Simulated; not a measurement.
Compare A (`CS[SiH2][SiH2]N`) with its isomer B (`NC([SiH3])S[SiH3]`).

Gas-phase electronic energies from the program, PBE0-D4/def2-TZVP geometries. CCSD(T)/CBS adds triple-zeta CCSD(T) − MP2 to the extrapolated MP2 energy (def2 sets, frozen cores). DFT in def2-TZVPP. Each species was taken in one conformer, which may not be the lowest.

Question: Which is lower in electronic energy at CCSD(T)/CBS, and by how much? (Estimate.)

Answer: the program gave: A, by 29.4 kcal/mol.

Question: Give E(B) − E(A) in kcal/mol with PBE0-D4, CCSD(T)/def2-TZVPP, B2PLYP, HF/def2-TZVPP, ωB97M-V, r2SCAN-D4, CCSD/def2-TZVPP. (An estimate is asked.)

Answer: Computed: PBE0-D4 30.0, CCSD(T)/def2-TZVPP 28.4, B2PLYP 28.9, HF/def2-TZVPP 29.8, ωB97M-V 28.5, r2SCAN-D4 29.6, CCSD/def2-TZVPP 29.1. None reverses the order clearly.

Largest T1 diagnostic: 0.012.

In def2-TZVPP, CCSD(T) changes the Hartree–Fock value by −1.4 kcal/mol (the triples alone add −0.6 kcal/mol) and MP2 changes it by −1.4 kcal/mol. From PBE to PBE0 (25 % exact exchange), in def2-TZVPP and without D4, E(B) − E(A) moves by +1.2 kcal/mol.

Wall-clock times of runs on species here (14 atoms): PBE0-D4/def2-TZVPP single point (2 runs), 2 to 2.9 s each; PBE0-D4/def2-TZVP relaxation (2 runs), 48 to 92 s each. They ran on one NVIDIA H100 GPU, with 2 threads of AMD EPYC 7R13. The hosts and some GPUs were shared, and the program was a development build.
